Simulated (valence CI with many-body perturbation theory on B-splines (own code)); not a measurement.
Ladder of approximations for Rg⁹⁷⁺

Calculated by configuration interaction combined with many-body perturbation theory (CI+MBPT): four valence electrons over a frozen Dirac-Fock core [Ne], a basis of 11 s, 11 p, 9 d, 7 f, 5 g, 2 h, 1 i functions for each j, with the one-electron correlation potential Σ1, the two-electron term Σ2, the three-electron term Σ3, Breit, model QED; selected CI, second order for the rest (own B-spline code, finite nucleus).

The last digits are not significant, and no measured levels were compared; by estimate large intervals hold to a few tenths of a per cent, small ones and those within an open d or f shell to about a per cent. The start configuration was taken from a lighter ion of the sequence.

Each rung adds one term. CI alone is the Dirac-Coulomb CI over the frozen core; QED comes last and gives the full result, which names the levels. Energies are above (3s^2 3p1/2^2) J=0 on the same rung, in × 10³ cm⁻¹.

Levels are named by their leading jj configuration (3d3/2^4 stands for four electrons in 3d with j = 3/2), which in mixed levels can hold well under half, so a name can repeat and another be missing. Letters in brackets count levels of one name in rising energy.

| Level | CI alone | + Σ1 | + Σ2 | + Σ3 | + Breit | Full |
| --- | --- | --- | --- | --- | --- | --- |
| (3s^2 3p1/2 3p3/2) J=1 | 23098 | 23104 | 23109 | 23108 | 22846 | 22842 |
| (3s^2 3p1/2 3p3/2) J=2 | 23217 | 23223 | 23227 | 23226 | 22948 | 22945 |
| (3s 3p1/2^2 3p3/2) J=2 | 25744 | 25746 | 25749 | 25750 | 25638 | 25492 |
| (3s 3p1/2^2 3p3/2) J=1 | 26031 | 26033 | 26034 | 26034 | 25890 | 25771 |
| (3s^2 3p1/2 3d3/2) J=2 | 26146 | 26148 | 26150 | 26148 | 25873 | 25815 |
| (3s^2 3p1/2 3d3/2) J=1 | 26876 | 26879 | 26873 | 26870 | 26659 | 26573 |
| (3s 3p1/2^2 3d3/2) J=1 | 28831 | 28830 | 28829 | 28828 | 28742 | 28541 |
| (3s 3p1/2^2 3d3/2) J=2 | 28957 | 28955 | 28954 | 28953 | 28853 | 28652 |
| (3s^2 3p1/2 3d5/2) J=2 | 30694 | 30700 | 30700 | 30697 | 30360 | 30315 |
| (3s^2 3p1/2 3d5/2) J=3 | 30759 | 30765 | 30765 | 30763 | 30400 | 30355 |
| (3s 3p1/2^2 3d5/2) J=3 | 33355 | 33357 | 33354 | 33352 | 33168 | 32976 |
| (3s 3p1/2^2 3d5/2) J=2 | 33555 | 33557 | 33554 | 33552 | 33381 | 33189 |
| (3s^2 3p3/2^2) J=2 | 46442 | 46454 | 46462 | 46461 | 45940 | 45932 |
| (3s^2 3p3/2^2) J=0 | 46699 | 46711 | 46719 | 46718 | 46216 | 46207 |
| (3s 3p1/2 3p3/2^2) J=2 [a] | 48663 | 48670 | 48679 | 48680 | 48312 | 48165 |
| (3s 3p1/2 3p3/2^2) J=3 | 48967 | 48975 | 48982 | 48982 | 48585 | 48436 |
| (3s 3p1/2 3p3/2^2) J=0 | 49018 | 49026 | 49034 | 49034 | 48660 | 48529 |
| (3s 3p1/2 3p3/2^2) J=2 [b] | 49227 | 49235 | 49240 | 49240 | 48807 | 48693 |
| (3s 3p1/2 3p3/2^2) J=1 [a] | 49262 | 49270 | 49276 | 49275 | 48863 | 48743 |

Q: How does the ionisation energy move along the ladder, and which term matters most?

A: CI alone 18909, + Σ1 18911, + Σ2 18912, + Σ3 18911, + Breit 18859, + QED 18853 eV. The largest step is Breit, -53 eV.

Run time: the run behind this took 3 min of wall time on one thread of Arm Neoverse V2. The host was shared with other jobs.
